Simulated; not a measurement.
Exchange energies: the exact (Fock) value of the Kohn-Sham orbitals and density-functional approximations, as 100 (|E| - |E exact|)/|E exact|, negative where the magnitude is too small. Species: Te4+ [Kr] 4d10 5s2; Am2+ [Rn] 5f7. Calculated with a radial shooting solver on a logarithmic mesh with Libxc functionals: non-relativistic Kohn-Sham, PBE, spin-polarised, spherical densities, point nucleus. Every spin shell is full or empty, so the densities are truly spherical. Functionals are evaluated on that one density, not self-consistently.

functional           Te4+      Am2+
exact (hartree)  -167.601  -454.567
LDA                 -4.80     -3.52
PBE                 -0.42     -0.33
PBEsol              -2.24     -1.68
RPBE                -0.23     -0.23
WC                  -0.85     -0.58
AM05                -4.47     -3.35
B86b                -0.01     -0.02
EV93                -0.29     -0.55
revTPSS             -0.92     -0.89
SCAN                +0.16     +0.01
MS2                 -0.59     -0.67

Cost: of two timed runs behind this, the shorter needed 0.31 s of wall time and the longer 0.47 s, on one thread (processor not recorded).
